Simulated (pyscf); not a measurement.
H₂Si=As–AsH₂ → cyclic H₄As₂Si (SMILES [SiH2]1[AsH][AsH]1), a rearrangement (singlet surface; As–H broken, As–H, As–Si formed). Optimised with ωB97X-D3(BJ)/def2-SVP in PySCF. Correlated levels are frozen-core, on RHF or UHF. ΔMP2 is the change of the MP2 total energy from the triple- to the quadruple-zeta basis. Energies in kcal/mol from the reactant's lowest minimum found.

Small-basis levels: PySCF, no dispersion term, spherical d functions. 

Question: Quick B3LYP/LANL2DZ single points give ΔE‡ = 49.5 kcal/mol and ΔE = -10.2 kcal/mol. What does CCSD(T)/def2-TZVPP + ΔMP2(QZVPP) give, and how far is the quick result from it?

Answer: CCSD(T)/def2-TZVPP + ΔMP2(QZVPP) gives ΔE‡ = 40.9 kcal/mol and ΔE = -19.6 kcal/mol. B3LYP/LANL2DZ lies 8.6 kcal/mol over it in the barrier and 9.4 kcal/mol over it in the reaction energy, so on this step it does not hold to within 3.0 kcal/mol. CCSD(T)/def2-TZVPP + ΔMP2(QZVPP) has limits of its own. On the product side the descent ends in the cis ring (both As–H bonds on one face), a stereoisomer 1.9 kcal/mol over the lowest minimum found, the trans ring, which ΔE refers to, and 66.8 kcal/mol under the saddle in ωB97X-D3(BJ)/def2-TZVP single points. At that same level the barrier from the zero used here is 45.6 kcal/mol. One saddle was located; it need not be the lowest between these sides. The CCSD(T) − MP2 part came from the unnamed code, without density fitting, on the same reference. The frozen core leaves the outer d or s,p core shells of the metals and heavy elements correlated in the MP2 and CC values, and def2-TZVPP describes them poorly, which can shift differences by a few kcal/mol. In the def2 sets elements up to Kr have no core potential.
